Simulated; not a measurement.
`[NH2][Hf]([OH])([OH])[OH]` + CH₃OH → `C[O][Hf]([NH2])([OH])[OH]` + H₂O  (ligand exchange at the Hf–O bond)

Computed with an electronic-structure code on PBE0-D4/def2-TZVP structures; ΔE is electronic, products minus reactants. CCSD(T)/CBS is the MP2 limit (def2-TZVPP, def2-QZVPP) plus CCSD(T) − MP2 in def2-TZVPP, frozen cores. This one scheme is used for every species. DFT in def2-TZVPP. HSE06 is defined as in plane-wave codes. Elements past krypton have def2 core potentials. For Hf outer-core shells are correlated without core-valence functions, which leaves a few kJ/mol of doubt a bond. One conformer a species, not always the lowest.

(1) Is it downhill or uphill in electronic energy at CCSD(T)/CBS, and by how much? (An estimate is asked.)

(2) What do these levels give: PBE-D4, revPBE-D4, PBE0-D4, r2SCANh-D4, r2SCAN0-D4, ωB97X-V, B2PLYP, PBE, BLYP, HSE06, BHLYP, HF/def2-TZVPP? (Estimate.)

Largest T1 diagnostic among the species: 0.015.

Results:

(1) The program gave: Downhill: ΔE = -0.11 eV.

(2) Computed: PBE-D4 -0.08, revPBE-D4 -0.08, PBE0-D4 -0.08, r2SCANh-D4 -0.07, r2SCAN0-D4 -0.07, ωB97X-V -0.06, B2PLYP -0.08, PBE -0.06, BLYP -0.05, HSE06 -0.06, BHLYP -0.05, HF/def2-TZVPP -0.04 eV.

In def2-TZVPP, CCSD(T) changes the Hartree–Fock value by −0.07 eV (the triples alone add −0.01 eV) and MP2 changes it by −0.08 eV. Leaving LDA and LC-ωPBE aside and taking each functional with its dispersion term where it has one, the values, not all of them listed here, spread over 0.03 eV, from PBE-QIDH to ωB97X-V.

Wall-clock times of runs on species here (3 to 13 atoms): revPBE-D4/def2-TZVPP single point (4 runs), 0.2 to 2.5 s each on 2 to 4 threads, plus one NVIDIA H100 GPU for one of the runs; PBE0-D4/def2-TZVP vibrational analysis (4 runs), 0.8 s to 2.5 min each on 2 to 4 threads, plus one NVIDIA H100 GPU for one of the runs. The processor was Arm Neoverse V2 (where recorded). Some hosts and some GPUs were shared, and the program was a development build.
